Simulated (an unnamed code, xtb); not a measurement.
One start, two levels: C4H11Ge (intended: SMILES [CH2]C(C)[CH2][GeH3]), bond Ge5-H15 stretched by 0.9 A.

```xyz
16

C      0.6557    -1.9982     0.5911
C     -0.1284    -0.8599     0.0868
C     -1.1607    -0.3784     1.0994
C      0.8411     0.2886    -0.2835
Ge    -0.0490     1.8276    -1.1534
H      0.8075    -2.1323     1.6449
H      1.2761    -2.5581    -0.0825
H     -0.6434    -1.1510    -0.8409
H     -1.8553    -1.1794     1.3446
H     -0.6702    -0.0510     2.0144
H     -1.7272     0.4597     0.6906
H      1.3623     0.6235     0.6152
H      1.6037    -0.0984    -0.9642
H     -0.6298     2.8027    -0.1767
H      1.4805     3.0422    -2.5424
H     -1.1630     1.3621    -2.0434
```
Charge 0, spin multiplicity 2.

With GFN2-xTB as run in xtb 6.7.1 the first stationary point (minimum) lies 39.2 kcal/mol below the start; the intended bonds are there; point group C1.

**Question.** What does B3LYP (VWN5)/def2-TZVP, unrestricted in the unnamed code give from the same start?

**Answer.** The same connectivity: the first stationary point (minimum) lies 49.8 kcal/mol below the start; the intended bonds are there; point group C1.
Distances (Å): C1–C2 1.491, C1–H6 1.083, C1–H7 1.083, C2–C3 1.532, C2–C4 1.554, C2–H8 1.098, C3–H9 1.091, C3–H10 1.094, C3–H11 1.092, C4–Ge5 1.984, C4–H12 1.094, C4–H13 1.093, Ge5–H14 1.541, Ge5–H15 1.542 (the first ones only); angles (°): C2–C1–H6 120.8, C2–C1–H7 120.7, H6–C1–H7 117.8, C1–C2–C3 111.4, C1–C2–C4 109.8, C1–C2–H8 108.1, C3–C2–C4 112.2, C3–C2–H8 108.3, C4–C2–H8 106.9, C2–C3–H9 110.8, C2–C3–H10 110.7, C2–C3–H11 111.9, H9–C3–H10 107.9, H9–C3–H11 107.8 (the first ones only). GFN2-xTB: This xTB method has no spin polarisation; the multiplicity only sets the occupations.
B3LYP (VWN5): Another start of this set ends 13.6 kcal/mol lower at this level ([CH2][Ge@@H]([CH3])[CH2]C; C1).
B3LYP (VWN5): <S²> = 0.75. Bonds are judged by distance (1.2 times the sum of covalent radii, 1.32 for bridging hydrogen, 1.5 where pieces are held stiffly; atoms across a flat four-ring of two O, N, S or halogen bridges, and doubly bridged s-block atoms, are not joined).
